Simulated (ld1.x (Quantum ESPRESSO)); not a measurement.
BP86 PAW dataset for ytterbium, scalar-relativistic all-electron reference.

The input file (ld1.x (Quantum ESPRESSO) 7.5):

```
&input
   title='Yb', zed=70., rel=1, dft='BP', iswitch=3,
   config='[Xe] 4f14 5d0 6s0.5 6p0',
   nld=4, rlderiv=3.55, eminld=-7.0, emaxld=5.0, deld=0.02
 /
 &inputp
   pseudotype=3, lpaw=.true., tm=.true., lloc=-2, rcloc=2.75,
   nlcc=.true., new_core_ps=.true.,
   which_augfun='BESSEL', rmatch_augfun=0.70,
   file_pseudopw='Yb.UPF', file_wfcaegen='ae.wfc', file_wfcncgen='nc.wfc', file_beta='beta', file_chi='chi', file_wfcusgen='us.wfc'
 /
8
5S  1  0   2.00   0.00  2.10  2.25  0.0
6S  2  0   0.50   0.00  2.10  2.25  0.0
5P  2  1   6.00   0.00  2.45  2.80  0.0
6P  3  1   0.00   0.00  2.45  2.80  0.0
5D  3  2   0.00   0.00  2.40  3.25  0.0
5D  3  2   0.00   1.20  2.40  3.25  0.0
4F  4  3  14.00   0.00  0.85  1.15  0.0
4F  4  3   0.00   0.25  0.85  1.15  0.0
 &test
   configts(1)='4f14 5s2 5p6 5d0 6s0.5 6p0'
 /
```

Command:

```bash
ld1.x < Yb.in > Yb.out
```

The program printed (shortened: banner, matrices, multipoles, cross overlaps and the repeated all-electron block are left out):

```
Program LD1 v.7.5
     --------------------------- All-electron run ----------------------------

     Yb
     scalar relativistic calculation

     atomic number is 70.00
     dft =BP   lsd =0 sic =0 latt =0  beta=0.20 tr2=1.0E-14
     Exchange-correlation= BP
                           (   1   1   1   1   0   0   0)
     mesh =1269 r(mesh) =  99.63413 a.u. xmin = -7.00 dx = 0.01250
     1 Ry =  13.60569312 eV, c = 137.03599908

     n l     nl                  e(Ry)          e(Ha)          e(eV)
     1 0     1S 1( 2.00)     -4502.8747     -2251.4373    -61264.7310
     2 0     2S 1( 2.00)      -763.5253      -381.7627    -10388.2912
     2 1     2P 1( 6.00)      -672.9695      -336.4848     -9156.2165
     3 0     3S 1( 2.00)      -172.7038       -86.3519     -2349.7552
     3 1     3P 1( 6.00)      -145.4096       -72.7048     -1978.3979
     4 0     4S 1( 2.00)       -34.6003       -17.3001      -470.7604
     4 1     4P 1( 6.00)       -25.6436       -12.8218      -348.8986
     3 2     3D 1(10.00)      -112.1911       -56.0956     -1526.4380
     5 0     5S 1( 2.00)        -4.8320        -2.4160       -65.7423
     5 1     5P 1( 6.00)        -2.8074        -1.4037       -38.1968
     4 2     4D 1(10.00)       -13.8598        -6.9299      -188.5715
     4 3     4F 1(14.00)        -1.0066        -0.5033       -13.6954
     5 2     5D 1( 0.00)        -0.7295        -0.3647        -9.9250
     6 0     6S 1( 0.50)        -0.9039        -0.4520       -12.2987
     6 1     6P 1( 0.00)        -0.5898        -0.2949        -8.0240

     final scf error:  7.9E-15 reached in  44 iterations

     Etot =  -28122.400359 Ry,  -14061.200180 Ha, -382624.749167 eV

     Ekin =   30651.253678 Ry,   15325.626839 Ha,  417031.551372 eV
     Encl =  -69174.373597 Ry,  -34587.186798 Ha, -941165.299136 eV
     Eh   =   10989.496102 Ry,    5494.748051 Ha,  149519.711539 eV
     Exc  =    -588.776542 Ry,    -294.388271 Ha,   -8010.712943 eV

     normalization and overlap integrals

     s(1S/1S) =  1.000000  <r> =   0.0197  <r2> =    0.0005  r(max) =   0.0123
     s(2S/2S) =  1.000000  <r> =   0.0833  <r2> =    0.0082  r(max) =   0.0708
     s(2P/2P) =  1.000000  <r> =   0.0741  <r2> =    0.0067  r(max) =   0.0572
     s(3S/3S) =  1.000000  <r> =   0.2167  <r2> =    0.0537  r(max) =   0.1997
     s(3P/3P) =  1.000000  <r> =   0.2162  <r2> =    0.0542  r(max) =   0.1972
     s(4S/4S) =  1.000000  <r> =   0.4878  <r2> =    0.2688  r(max) =   0.4557
     s(4P/4P) =  1.000000  <r> =   0.5183  <r2> =    0.3057  r(max) =   0.4790
     s(3D/3D) =  1.000000  <r> =   0.1961  <r2> =    0.0451  r(max) =   0.1595
     s(5S/5S) =  1.000000  <r> =   1.2076  <r2> =    1.6445  r(max) =   1.0661
     s(5P/5P) =  1.000000  <r> =   1.4445  <r2> =    2.3800  r(max) =   1.2386
     s(4D/4D) =  1.000000  <r> =   0.5602  <r2> =    0.3645  r(max) =   0.4912
     s(4F/4F) =  1.000000  <r> =   0.7831  <r2> =    0.8476  r(max) =   0.4851
     s(5D/5D) =  1.000000  <r> =   2.5783  <r2> =    7.9814  r(max) =   1.8946
     s(6S/6S) =  1.000000  <r> =   3.3724  <r2> =   12.7756  r(max) =   2.9713
     s(6P/6P) =  1.000000  <r> =   4.3256  <r2> =   21.0452  r(max) =   3.8152

     ------------------------ End of All-electron run ------------------------

     --------------------- Generating PAW atomic setup --------------------

      Generating local potential from pseudized AE potential:
      Matching radius rcloc =   2.7500
      Enforcing V''(0)=0 (lloc=-2)

      Local pseudo, rcloc= 2.722 Estimated cut-off energy=     4.28 Ry

      Computing core charge for nlcc:

       r > 0.60 : true rho core
      Core charge pseudized with two Bessel functions
      Integrated core pseudo-charge :  26.38
      Wfc-us  5S rcutus= 2.229  Estimated cut-off energy=    11.45 Ry
      Wfc-us  6S rcutus= 2.229  Estimated cut-off energy=    23.47 Ry
      Wfc-us  5P rcutus= 2.791  Estimated cut-off energy=    11.30 Ry
      Wfc-us  6P rcutus= 2.791  Estimated cut-off energy=    21.38 Ry
      Wfc-us  5D rcutus= 3.243  Estimated cut-off energy=    11.03 Ry
      Wfc-us  5D rcutus= 3.243  Estimated cut-off energy=    10.26 Ry
      Wfc-us  4F rcutus= 1.164  Estimated cut-off energy=   117.13 Ry
      Wfc-us  4F rcutus= 1.164  Estimated cut-off energy=   143.55 Ry

     Required augmentation: BESSEL   radius:    0.700000
     Suggested rho cutoff for augmentation: 310.39 Ry

     Estimated PAW energy =-1014.218086 Ryd

     ------------------- End of pseudopotential generation -------------------

     Computing logarithmic derivative in   3.56183
     Computing logarithmic derivative in   3.56183
     Computing the partial wave expansion
     R is outside the sphere for l=    0 j= 0.00
     R is outside the sphere for l=    0 j= 0.00
     R is outside the sphere for l=    1 j= 0.00
     R is outside the sphere for l=    1 j= 0.00
     R is outside the sphere for l=    2 j= 0.00
     R is outside the sphere for l=    2 j= 0.00
     R is outside the sphere for l=    3 j= 0.00
     R is outside the sphere for l=    3 j= 0.00

     ---------------------- Testing the pseudopotential ----------------------

     Yb
     scalar relativistic calculation

     atomic number is 70.00   valence charge is 24.00
     dft = SLA  PZ   B88  P86   lsd =0 sic =0 latt =0  beta=0.20 tr2=1.0E-14
     mesh =1269 r(mesh) =  99.63413 xmin = -7.00 dx = 0.01250

     n l     nl             e AE (Ry)        e PS (Ry)    De AE-PS (Ry)
     4 3     4F   1(14.00)       -1.00659       -1.00646       -0.00013
     1 0     5S   1( 2.00)       -4.83197       -4.83191       -0.00006
     2 1     5P   1( 6.00)       -2.80741       -2.80727       -0.00014
     3 2     5D   1( 0.00)       -0.72948       -0.72942       -0.00005
     2 0     6S   1( 0.50)       -0.90394       -0.90399        0.00005
     3 1     6P   1( 0.00)       -0.58975       -0.58985        0.00010

     eps = 5.4E-15  iter = 15

     Etot =  -28122.400359 Ry,  -14061.200180 Ha, -382624.749167 eV
     Etotps = -1014.218083 Ry,    -507.109041 Ha,  -13799.139997 eV

     Ekin =     891.986427 Ry,     445.993213 Ha,   12136.093592 eV
     Encl =   -1779.161824 Ry,    -889.580912 Ha,  -24206.729790 eV
     Ehrt =     461.734199 Ry,     230.867100 Ha,    6282.213820 eV
     Ecxc =    -588.776885 Ry,    -294.388443 Ha,   -8010.717619 eV
     (Ecc =    -111.894701 Ry,     -55.947350 Ha,   -1522.404958 eV)

     ---------------------- End of pseudopotential test ----------------------
```

Generation and configuration tests took about 2 s on one core of a shared server CPU.

Transferability test of the new file with ld1.x, input:

```
&input
   title='Yb', zed=70., rel=1, dft='BP', iswitch=2,
   config='[Xe] 4f14 5d0 6s0.5 6p0'
 /
 &test
   file_pseudo='Yb.UPF', nconf=8,
   configts(1)='4f14 5s2 5p6 5d0 6s0.5 6p0',
   configts(2)='4f14 5s2 5p6 5d0 6s2 6p0',
   configts(3)='4f14 5s2 5p6 5d0 6s1 6p0',
   configts(4)='4f14 5s2 5p6 5d0 6s0 6p0',
   configts(5)='4f13 5s2 5p6 5d1 6s2 6p0',
   configts(6)='4f14 5s2 5p5 5d0 6s2 6p0',
   configts(7)='4f13 5s2 5p6 5d0 6s2 6p0',
   configts(8)='4f14 5s2 5p6 5d0.5 6s1.5 6p0'
 /
```

```bash
ld1.x < Yb.test.in > Yb.test.out
```

Pseudopotential blocks of its output, shortened (energy terms left out):

```
     ---------------------- Testing the pseudopotential ----------------------

     n l     nl             e AE (Ry)        e PS (Ry)    De AE-PS (Ry)
     4 3     4F   1(14.00)       -1.00659       -1.00646       -0.00013
     1 0     5S   1( 2.00)       -4.83197       -4.83191       -0.00006
     2 1     5P   1( 6.00)       -2.80741       -2.80727       -0.00014
     3 2     5D   1( 0.00)       -0.72948       -0.72942       -0.00005
     2 0     6S   1( 0.50)       -0.90394       -0.90399        0.00005
     3 1     6P   1( 0.00)       -0.58975       -0.58985        0.00010

     eps = 4.7E-15  iter = 15

     Etot =  -28122.400358 Ry,  -14061.200179 Ha, -382624.749159 eV
     Etotps = -1014.218083 Ry,    -507.109041 Ha,  -13799.139996 eV

     ---------------------- End of pseudopotential test ----------------------
```

The test run then stopped with an error in new_paw_hamiltonian: “negative rho”.
